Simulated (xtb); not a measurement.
C$_{5}$H$_{6}$N (SMILES c1cc[nH+]cc1), charge +1, singlet, at a GFN2-xTB geometry. Base run: xtb with GFN2-xTB.

The xtb input:
```
$ xtb mol.xyz --gfn 2 --chrg 1 --uhf 0 --json

# file mol.xyz
12

C      1.41504936    -0.01665054     0.02539966
C      0.72751000     1.19271376     0.01992081
C     -0.65278842     1.17994359    -0.00502080
N     -1.30896303     0.01540225    -0.02349544
C     -0.68012288    -1.16425955    -0.01890450
C      0.69949906    -1.20950502     0.00569351
H      2.49438439    -0.02935082     0.04477335
H      1.25634724     2.13261381     0.03481797
H     -1.23661585     2.08880967    -0.01034767
H     -2.32754940     0.02738771    -0.04177872
H     -1.28498279    -2.05913863    -0.03491417
H      1.20627489    -2.16159089     0.00938526
```

Each row names what was changed in the base input (with any setting that the change needs).

```csv
change,ΔE vs base (kcal/mol),SCF cycles
base,0.000,11
charge = 2; multiplicity = 4,572.0,15
charge = 3; multiplicity = 1,1079.9,16
charge = 2; multiplicity = 2,470.9,15
charge = 1; multiplicity = 5,221.0,13
charge = 0; multiplicity = 2,-226.2,11
charge = 1; multiplicity = 3,101.3,15
```

All states are at the same geometry, so the differences are vertical. In GFN-xTB differences between charges lack an empirical shift and aren't ionisation energies, and spin states lack spin polarisation.
